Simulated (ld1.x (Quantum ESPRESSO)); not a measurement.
## Which change was made? (Am, TM)

ld1.x (Quantum ESPRESSO) 7.5 input, shortened:

```
&input
   title='Am', zed=95., rel=1, dft='PBE', iswitch=3,
   config='[Rn] 5f6 6d1 7s2 7p0'
 /
 &inputp
   pseudotype=2, tm=.true., lloc=0,
   nlcc=.false.
 /
3
7P  2  1   0.00   0.00  3.50  3.50  0.0
6D  3  2   1.00   0.00  2.90  2.90  0.0
7S  1  0   2.00   0.00  3.10  3.10  0.0
 &test
   configts(1)='6d1 7s2 7p0'
 /
```

Cutoffs, loose and tight: the cutoffs (Ry, on a coarse ladder) from which the occupation-weighted sum of valence levels, in a spherical-Bessel basis at the reference potential, stays within 10 and 1 mRy of its value at 400 Ry. They do not see the model core or the augmentation charge, which bear on the density cutoff. Test errors are all-electron minus pseudo excitation energies from the reference, over the configurations 6d1 7s1 7p0; 6d1 7s0 7p0; 6d1 7s1.5 7p0; 6d1 7s0 7p1; 6d2 7s1 7p0; 6d0 7s2 7p1; 6d1 7s1 7p1; variants that change the core or the reference have their own tests.

The base gives: outcome: generated; cutoff, loose: 10 Ry; cutoff, tight: 12 Ry; bound ghosts: none; largest test error (meV): +147.

Task: After one change the result is: outcome: generated; cutoff, loose: 8 Ry; cutoff, tight: 12 Ry; bound ghosts: none; largest test error (meV): +87. Which change was it?
A. all radii scaled by about 0.76 (s 2.36, p 2.68, d 2.22 bohr)
B. all radii scaled by about 0.85 (s 2.62, p 2.96, d 2.46 bohr)
C. all radii scaled by about 1.39 (s 4.32, p 4.88, d 4.04 bohr)

Result: C. The others give: all radii scaled by about 0.76 (s 2.36, p 2.68, d 2.22 bohr) → outcome: generated; cutoff, loose: 12 Ry; cutoff, tight: 40 Ry; bound ghosts: p; largest test error (meV): +331 | all radii scaled by about 0.85 (s 2.62, p 2.96, d 2.46 bohr) → outcome: generated; cutoff, loose: 10 Ry; cutoff, tight: 21 Ry; bound ghosts: p; largest test error (meV): +181.

Cost: 4 timed runs behind this took 2.5 to 2.6 s of wall time each, on one thread (processor not recorded).
